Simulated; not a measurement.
C₁₀H₁₂O₂Zr⁻, that is ZrCp2(OH)2 with one electron more. Total charge -1; doublet. Geometry r2SCAN-D4/def2-SVP, that of the neutral singlet; atoms count from 1.

```
atom    x (Å)    y (Å)    z (Å)
 Zr1   0.4045   0.2884  -0.1554
  C2  -0.1581  -1.5745   1.4967
  C3   0.9933  -0.9320   2.0122
  C4   2.0720  -1.1778   1.1193
  C5   1.5867  -1.9822   0.0580
  C6   0.2044  -2.2163   0.2765
  H7  -1.1480  -1.5824   1.9544
  H8   1.0424  -0.3200   2.9127
  H9   3.0842  -0.7872   1.2261
 H10   2.1622  -2.3407  -0.7961
 H11  -0.4552  -2.8022  -0.3655
 C12  -1.1056   1.8563  -1.5040
 C13  -1.3990   2.1182  -0.1425
 C14  -1.9898   0.9546   0.4148
 C15  -2.0867  -0.0218  -0.6190
 C16  -1.5367   0.5341  -1.7993
 H17  -0.6093   2.5312  -2.2016
 H18  -1.1873   3.0416   0.3978
 H19  -2.3286   0.8392   1.4456
 H20  -2.5147  -1.0199  -0.5182
 H21  -1.4240   0.0297  -2.7589
 O22   1.3951   1.7108   0.8366
 H23   1.3405   2.6409   0.5886
 O24   1.3756   0.2654  -1.9003
 H25   2.2821  -0.0535  -1.9785
```

In the def2 sets Zr takes a core potential; there is no spin–orbit coupling. The highest occupied level of the charge -1 doublet lies above zero (up to 2.75 eV). By energy differences it is unbound by 1.18 eV (vertical, to the charge 0 singlet, at PBE0-D4/def2-SVP) and held by the finite basis.

Question: Estimate the Mulliken populations from the PBE0/def2-SVP orbitals of the program.

Answer: 
```
atom  charge (e)  spin (α − β)  d electrons
 Zr1        0.45          0.58         2.52
  C2       -0.13          0.02            –
  C3       -0.10          0.10            –
  C4       -0.08          0.07            –
  C5       -0.07         -0.01            –
  C6       -0.12          0.00            –
  H7        0.00          0.00            –
  H8        0.02         -0.01            –
  H9        0.01          0.00            –
 H10        0.00          0.00            –
 H11        0.01          0.00            –
 C12       -0.08          0.07            –
 C13       -0.07         -0.02            –
 C14       -0.12          0.01            –
 C15       -0.13          0.03            –
 C16       -0.10          0.10            –
 H17        0.01          0.00            –
 H18        0.00          0.00            –
 H19        0.01          0.00            –
 H20        0.00          0.00            –
 H21        0.02         -0.01            –
 O22       -0.43          0.03            –
 H23        0.16          0.01            –
 O24       -0.43          0.03            –
 H25        0.16          0.01            –
```
Mulliken values and Mayer orders depend strongly on the basis.

Question: Where does the spin sit?

Answer: Summed by element: Zr 0.58, C 0.38, H -0.02, O 0.06, of 1 unpaired in all. Largest on single atoms: Zr1 0.58, C16 0.10, C3 0.10.

Question: And the Mayer bond orders between bonded heavy atoms (over 0.3)?

Answer: Zr1–O22 1.17 (2.00 Å); Zr1–O24 1.17 (2.00 Å); C2–C3 1.22 (1.42 Å); C2–C6 1.20 (1.43 Å); C3–C4 1.19 (1.42 Å); C4–C5 1.21 (1.42 Å); C5–C6 1.29 (1.42 Å); C12–C13 1.22 (1.42 Å); C12–C16 1.19 (1.42 Å); C13–C14 1.29 (1.42 Å); C14–C15 1.19 (1.43 Å); C15–C16 1.21 (1.42 Å).
